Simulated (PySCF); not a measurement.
## The 34-electron isoelectronic series, spin-free X2C

Calculated with PySCF 2.14 from differences of total energies of unrestricted determinants, without spin-orbit coupling. Each ion has its own even-tempered basis scaled to its charge (17s14p7d4f4g for the first); frozen: [Ne]. Ionisation energies in eV, correlation energies of the ion in mhartree.

| ion | configuration | UHF | LDA | PBE | PBE0 | r2SCAN | MP2 (outer shells) | E_corr MP2 | NIST (with spin-orbit, Breit and QED) |
| --- | --- | --- | --- | --- | --- | --- | --- | --- | --- |
| Lr⁶⁹⁺ | [Ar] 3d10 4s2 4p4 (3P) | 5311.8 | 5316.2 | 5315.6 | 5315.1 | 5314.5 | 5313.5 | -1230.1 | 5160 ± 50 (t) |
| Rf⁷⁰⁺ | [Ar] 3d10 4s2 4p4 (3P) | 5460.5 | 5464.9 | 5464.3 | 5463.8 | 5463.2 | 5462.2 | -1232.1 | 5300 ± 60 (t) |
| Db⁷¹⁺ | [Ar] 3d10 4s2 4p4 (3P) | 5610.3 | 5614.7 | 5614.1 | 5613.6 | 5613.0 | 5612.0 | -1232.6 | 5450 ± 60 (t) |
| Sg⁷²⁺ | [Ar] 3d10 4s2 4p4 (3P) | 5764.2 | 5768.6 | 5768.0 | 5767.5 | 5766.9 | 5765.9 | -1233.7 | 5590 ± 70 (t) |
| Hs⁷⁴⁺ | [Ar] 3d10 4s2 4p4 (3P) | 6077.3 | 6081.7 | 6081.1 | 6080.7 | 6080.0 | 6079.0 | -1239.1 | 5880 ± 90 (t) |
| Mt⁷⁵⁺ | [Ar] 3d10 4s2 4p4 (3P) | 6236.5 | 6241.0 | 6240.4 | 6239.9 | 6239.2 | 6238.3 | -1242.2 | 6030 ± 100 (t) |
| Ds⁷⁶⁺ | [Ar] 3d10 4s2 4p4 (3P) | 6399.7 | 6404.1 | 6403.6 | 6403.1 | 6402.3 | 6401.4 | -1245.0 | 6190 ± 110 (t) |

Problem. Interpolate the row of Bh⁷³⁺.

Solution. configuration [Ar] 3d10 4s2 4p4 (3P); UHF 5918.6; LDA 5923.1; PBE 5922.5; PBE0 5922.0; r2SCAN 5921.3; MP2 (outer shells) 5920.4; E_corr MP2 -1238.8; NIST (with spin-orbit, Breit and QED) 5740 ± 90 (t).

Each ion has its own basis, which adds noise of up to about 0.1 % along the series.

NIST values marked (s) are semi-empirical, (t) theoretical. Open shells are high-spin determinants of the terms that Hund's rules give; for the heavier ions, far from LS coupling, these are not the ground levels.

Spin-orbit coupling of the open shells is absent from the calculated values and included in NIST's; it grows fast with Z.
